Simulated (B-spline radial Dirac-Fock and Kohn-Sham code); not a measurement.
Ionisation of each subshell: Th⁷¹⁺

System: Th⁷¹⁺ in the configuration [Ar] 3d1; nuclear rms radius 5.7848 fm (A = 232).

These are calculated numbers from a B-spline atomic structure program; the model is multi-electron Dirac-Fock with separately optimised hole states, Breit and Lamb-shift corrections added in first order. Electron correlation is not included. Energies are counted from the vacuum level.

All terms are in eV, carry their sign (relaxation lowers the binding energy) and add up to the binding energy; ⟨r⟩ is the mean radius of the orbital in the initial state.

```
subshell  −ε (Koopmans)  relaxation    Breit      QED  binding energy  ⟨r⟩ (bohr)
       K       116352.8      -41.95  -446.88  -237.26        115626.7       0.014
      L1        26373.9      -10.16   -55.09   -39.48         26269.1       0.058
      L2        25643.5      -13.65   -88.12    -2.96         25538.8       0.047
      L3        22153.2      -10.26   -46.66    -5.30         22091.0       0.057
      M1        10283.1       -1.34   -13.13   -10.50         10258.1       0.144
      M2         9982.7       -1.73   -21.35    -1.25          9958.4       0.135
      M3         9068.1       -1.27   -11.22    -1.76          9053.8       0.150
    M4,5         8614.7       -1.70    -6.44     0.19          8606.8       0.132
```

For the deepest level, K (1s), the Breit terms make up -0.386 % of the binding energy, QED -0.205 % and orbital relaxation -0.036 %.

Going to the tabulated ground configuration of the next ion removes an electron from M4,5 (3d), computed at 8606.8 eV. NIST lists 8720 ± 60 eV as the ionisation energy of this species (theoretical), +113.23 eV from the computed value. Where a p, d or f shell is open in either ion the computed value averages over both j values and all terms, while the table refers to the lowest levels; that difference holds spin-orbit splitting (largest in heavy or highly charged ions), term energies where several electrons share open shells, and correlation, and it can reach 10 % or more.
